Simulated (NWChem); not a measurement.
|  | SMILES | formula | geometry optimised at |
|---|---|---|---|
| A | I | HI | PBE0/def2-SVP |
| B | O[SiH2][AsH2] | SiAsH5O | PBE0/def2-SVP |
| C | [Bi]([F])([OH])[F] | BiHOF2 | PBE-D3(BJ)/def2-SVP |
| D | [Hf]=[O] | HfO | PBE0-D3(BJ)/def2-TZVP |

Problem. Rank by static isotropic polarisability, lowest first, as NWChem gives it at PBE/def2-SVPD; def2 core potentials past Kr. Flexible species stand in one conformer each, which need not be the lowest.

Solution. A (37.3 bohr³), C (49.0 bohr³), B (69.1 bohr³), D (85.3 bohr³)
